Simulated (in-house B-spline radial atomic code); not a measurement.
**Hs X (Hs9+): [Rn] 5f13**

Computed with an all-electron radial atomic-structure program (B-spline basis): Dirac-Kohn-Sham CAM-B3LYP, spherical fractional occupations, Fermi nucleus of rms radius 5.96664 fm.

Screening seen three ways: the hydrogenic charge with the same mean radius, Z_r = [3n² - l(l+1)]/(2<r>), the one with the same energy, Z_e = n√(-2ε), and Slater's rules. Values are occupation-weighted means over j. An effective charge above Z reflects the relativistic contraction of the inner shells.

```json
{"shell": "1s", "electrons": "2", "ε (eV)": "-173810", "<r> (bohr)": "0.01052", "Z_r": "142.58", "Z_e": "113.03", "Slater": "107.70"}
{"shell": "2s", "electrons": "2", "ε (eV)": "-34843", "<r> (bohr)": "0.04319", "Z_r": "138.93", "Z_e": "101.21", "Slater": "103.85"}
{"shell": "2p", "electrons": "6", "ε (eV)": "-27988", "<r> (bohr)": "0.04232", "Z_r": "118.14", "Z_e": "90.71", "Slater": "103.85"}
{"shell": "3s", "electrons": "2", "ε (eV)": "-9352.1", "<r> (bohr)": "0.1139", "Z_r": "118.56", "Z_e": "78.65", "Slater": "96.75"}
{"shell": "3p", "electrons": "6", "ε (eV)": "-7474.1", "<r> (bohr)": "0.1207", "Z_r": "103.58", "Z_e": "70.31", "Slater": "96.75"}
{"shell": "3d", "electrons": "10", "ε (eV)": "-5815.1", "<r> (bohr)": "0.1133", "Z_r": "92.70", "Z_e": "62.02", "Slater": "86.85"}
{"shell": "4s", "electrons": "2", "ε (eV)": "-2716.8", "<r> (bohr)": "0.2446", "Z_r": "98.11", "Z_e": "56.52", "Slater": "80.25"}
{"shell": "4p", "electrons": "6", "ε (eV)": "-2095.4", "<r> (bohr)": "0.2682", "Z_r": "85.77", "Z_e": "49.64", "Slater": "80.25"}
{"shell": "4d", "electrons": "10", "ε (eV)": "-1487.3", "<r> (bohr)": "0.2808", "Z_r": "74.79", "Z_e": "41.82", "Slater": "68.85"}
{"shell": "4f", "electrons": "14", "ε (eV)": "-971.47", "<r> (bohr)": "0.2683", "Z_r": "67.09", "Z_e": "33.80", "Slater": "57.45"}
{"shell": "5s", "electrons": "2", "ε (eV)": "-777.84", "<r> (bohr)": "0.4882", "Z_r": "76.81", "Z_e": "37.81", "Slater": "50.35"}
{"shell": "5p", "electrons": "6", "ε (eV)": "-569.33", "<r> (bohr)": "0.5534", "Z_r": "65.95", "Z_e": "32.34", "Slater": "50.35"}
{"shell": "5d", "electrons": "10", "ε (eV)": "-355.93", "<r> (bohr)": "0.6355", "Z_r": "54.29", "Z_e": "25.57", "Slater": "36.85"}
{"shell": "6s", "electrons": "2", "ε (eV)": "-235.25", "<r> (bohr)": "1.003", "Z_r": "53.85", "Z_e": "24.95", "Slater": "19.20"}
{"shell": "6p", "electrons": "6", "ε (eV)": "-175.98", "<r> (bohr)": "1.19", "Z_r": "44.54", "Z_e": "21.58", "Slater": "19.20"}
{"shell": "5f", "electrons": "13", "ε (eV)": "-175.38", "<r> (bohr)": "0.7764", "Z_r": "40.57", "Z_e": "17.95", "Slater": "25.80"}
```

The least bound orbital is 6p3/2 at -164 eV, and it is also the most diffuse (<r> = 1.252 bohr).

Spin-orbit splittings of the orbital energies (j = l + 1/2 above j = l - 1/2 when positive): 2p 8835 eV, 3p 2121 eV, 3d 378.6 eV, 4p 596.5 eV, 4d 100.1 eV, 4f 28.93 eV, 5p 165.7 eV, 5d 24.19 eV, 6p 35.98 eV, 5f 4.772 eV.

For the 1s electron the small component carries 18.8 % of the norm, the zero-frequency Breit interaction raises the level by 915.6 eV, self-energy by 703.3 eV, and vacuum polarisation lowers it by 229.9 eV.

The density falls to 0.001 bohr⁻³ at 2.543 bohr; Σ<r²> = 31.011 bohr² gives, by the non-relativistic formula and without the paramagnetism of open shells, a Langevin diamagnetic susceptibility of -24.56×10⁻⁶ cm³/mol.

Caution: exact exchange at fractional occupations of open shells leaves self-interaction of up to several eV.

Time and hardware: the run behind this needed 11 s (wall time) on one thread (processor not recorded).
